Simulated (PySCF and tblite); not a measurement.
The numbers below are computed, except where a source is named.
Bond rotations in several molecules: saddles from GFN2-xTB searches, energies PBE0/pcSseg-1 + D3(BJ) // GFN2-xTB, GFN2-xTB thermal terms, Eyring rates at 298.15 K with equivalent paths and no tunnelling (PySCF, tblite). ΔE(end) is the energy of the other minimum.

Question: Order these motions by free-energy barrier at 298.15 K, lowest first.
A. [CH3:1][c:2]1[cH:3][c:4]([F:5])[cH:6][cH:7][c:8]1[OH:9]: rotation about the C8–O9 bond (torsion C2–C8–O9–H from -180° to 0°, rising)
B. [O:1]=[CH:2][C@@H:3]([F:4])[C@H:5]([SiH3:6])[CH2:7][F:8]: rotation about the C3–C5 bond (torsion C2–C3–C5–Si6 from 52° to -83°, falling)
C. [S:1]=[CH:2][c:3]1[cH:4][cH:5][cH:6][cH:7][cH:8]1: rotation about the C3–C2 bond (torsion C4–C3–C2–S1 from 0° to 180°, rising)
D. [O:1]=[C:2]([OH:3])[CH:4]=[C:5]([Br:6])[Br:7]: rotation about the C2–O3 bond (torsion O1–C2–O3–H from 0° to 180°, rising)

Answer: A (2.6 kcal/mol), B (5.8 kcal/mol), C (8.9 kcal/mol), D (12.0 kcal/mol).

Question: Give the values.

Answer: 
```tsv
molecule	motion	ΔE‡ (kcal/mol)	ΔG‡	ΔE(end)	k (s⁻¹)
[CH3:1][c:2]1[cH:3][c:4]([F:5])[cH:6][cH:7][c:8]1[OH:9]	rotation about the C8–O9 bond (torsion C2–C8–O9–H from -180° to 0°, rising)	3.3	2.6	0.5	1.4×10¹¹
[O:1]=[CH:2][C@@H:3]([F:4])[C@H:5]([SiH3:6])[CH2:7][F:8]	rotation about the C3–C5 bond (torsion C2–C3–C5–Si6 from 52° to -83°, falling)	5.5	5.8	0.2	3.6×10⁸
[S:1]=[CH:2][c:3]1[cH:4][cH:5][cH:6][cH:7][cH:8]1	rotation about the C3–C2 bond (torsion C4–C3–C2–S1 from 0° to 180°, rising)	9.1	8.9	same	3.5×10⁶
[O:1]=[C:2]([OH:3])[CH:4]=[C:5]([Br:6])[Br:7]	rotation about the C2–O3 bond (torsion O1–C2–O3–H from 0° to 180°, rising)	13.1	12.0	6.8	2×10⁴
```

Such barriers can be off by 1 to 3 kcal/mol. Paths on which GFN2-xTB and DFT differ by 4 kcal/mol or more were left out.

For scale, the study of Cc1cc(F)ccc1O took 87 s on 1 thread of Intel Xeon Platinum 8488C, on a host shared with other jobs (rough), peak memory 0.86 GiB, launched as `OMP_NUM_THREADS=1 python ens_run.py task.json out`.
